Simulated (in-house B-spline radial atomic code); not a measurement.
## Es8+: [Rn] 5f5

All numbers are computed (Dirac-Kohn-Sham relativistic LDA, spherical fractional occupations; Fermi nucleus of rms radius 5.85048 fm) with an all-electron radial atomic-structure program (B-spline basis), not measured.

Screening seen three ways: the hydrogenic charge with the same mean radius, Z_r = [3n² - l(l+1)]/(2<r>), the one with the same energy, Z_e = n√(-2ε), and Slater's rules. Values are occupation-weighted means over j. An effective charge above Z reflects the relativistic contraction of the inner shells.

| shell | electrons | ε (eV) | <r> (bohr) | Z_r | Z_e | Slater |
| --- | --- | --- | --- | --- | --- | --- |
| 1s | 2 | -137580 | 0.01227 | 122.22 | 100.56 | 98.70 |
| 2s | 2 | -26569 | 0.05058 | 118.61 | 88.38 | 94.85 |
| 2p | 6 | -22095 | 0.04793 | 104.32 | 80.60 | 94.85 |
| 3s | 2 | -6967.9 | 0.1321 | 102.21 | 67.89 | 87.75 |
| 3p | 6 | -5721.9 | 0.1367 | 91.43 | 61.52 | 87.75 |
| 3d | 10 | -4528.1 | 0.1264 | 83.04 | 54.73 | 77.85 |
| 4s | 2 | -1946.9 | 0.2849 | 84.23 | 47.85 | 71.25 |
| 4p | 6 | -1533.3 | 0.3073 | 74.84 | 42.46 | 71.25 |
| 4d | 10 | -1091.5 | 0.3203 | 65.57 | 35.83 | 59.85 |
| 4f | 14 | -674.76 | 0.3104 | 57.99 | 28.17 | 48.45 |
| 5s | 2 | -547.66 | 0.5777 | 64.91 | 31.72 | 41.35 |
| 5p | 6 | -411.46 | 0.646 | 56.50 | 27.50 | 41.35 |
| 5d | 10 | -260.93 | 0.7429 | 46.44 | 21.90 | 27.85 |
| 6s | 2 | -172.76 | 1.182 | 45.69 | 21.38 | 17.00 |
| 6p | 6 | -133.34 | 1.373 | 38.60 | 18.78 | 17.00 |
| 5f | 5 | -127.08 | 0.9418 | 33.45 | 15.28 | 19.60 |

The least bound orbital is 5f7/2 at -126 eV, while the most diffuse is 6p3/2 (<r> = 1.427 bohr against 0.9487 bohr): energy order and size order differ.

Spin-orbit splittings of the orbital energies (j = l + 1/2 above j = l - 1/2 when positive): 2p 5453 eV, 3p 1283 eV, 3d 250.1 eV, 4p 347.4 eV, 4d 62.47 eV, 4f 17.35 eV, 5p 91.19 eV, 5d 14.04 eV, 6p 20.36 eV, 5f 2.509 eV.

For the 1s electron the small component carries 15 % of the norm, the zero-frequency Breit interaction raises the level by 656 eV, self-energy by 470.3 eV, and vacuum polarisation lowers it by 131.2 eV.

The density falls to 0.001 bohr⁻³ at 2.807 bohr; Σ<r²> = 34.618 bohr² gives, by the non-relativistic formula and without the paramagnetism of open shells, a Langevin diamagnetic susceptibility of -27.42×10⁻⁶ cm³/mol.

Cost: the calculation behind this needed 2.5 s of wall time on one thread (processor not recorded).
